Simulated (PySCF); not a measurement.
These compounds are isomers of formula C₅H₁₀ClNSi₂.

A. `N#C[Si@@H]1CC[C@H](Cl)[SiH2]C1`
B. `C=C[C@@]([SiH3])(C#N)[C@@H]([SiH3])Cl`
C. `N#C[C@@H]1[C@@H]([SiH2][SiH3])C[C@@H]1Cl`

Spectrum 1. ¹³C{¹H} NMR (computed): δ 123.5 (C), 55.3 (CH), 37.6 (CH), 36.7 (CH2), 17.9 (CH).

Spectrum 2. ¹³C{¹H} NMR (computed): δ 125.5 (C), 49.2 (CH), 31.9 (CH2), 9.3 (CH2), -11.0 (CH2).

Spectrum 3. ¹³C{¹H} NMR (computed): δ 138.2 (CH), 125.8 (CH2), 124.3 (C), 53.0 (CH), 33.4 (C).

- shielding tensors at PBE0/pcSseg-1 (GIAO)
- GFN2-xTB geometry
- code: PySCF
- rapidly exchanging positions averaged, no relativistic terms, a single conformation, gas phase

Referencing at the same level of theory: ¹³C vs TMS. Shifts are as computed. Against solution values, carbons near 30 ppm lie about +3 ppm off and those near 130 ppm about +5 ppm; carbons on Cl a further +6 ppm. Of 1309 compounds with measured shifts, 239 miss one by over three times the rms of a fit or turn the order of signals round; such compounds aren't used in these exercises. Carbons bonded to Cl come out too deshielded.

Question: Match each spectrum to its structure.

Answer: 1–C, 2–A, 3–B.

- Spectrum 1 (C): 5 ¹³C signals; δC 123.5 is a nitrile carbon; δC 55.3 is an sp3 CH bonded to Cl.
- Spectrum 2 (A): 5 ¹³C signals; δC 125.5 is a nitrile carbon; δC 49.2 is an sp3 CH bonded to Cl and Si.
- Spectrum 3 (B): 5 ¹³C signals; δC 138.2 is an alkene CH; δC 125.8 is a terminal =CH2 carbon.

Cost: 3 timed runs behind this (PBE0/pcSseg-1 NMR shielding; inputs of 19 atoms) needed 57 s to 1.9 min of wall time each, on one thread of Arm Neoverse N1 or Arm Neoverse V1. The hosts were shared with other jobs.
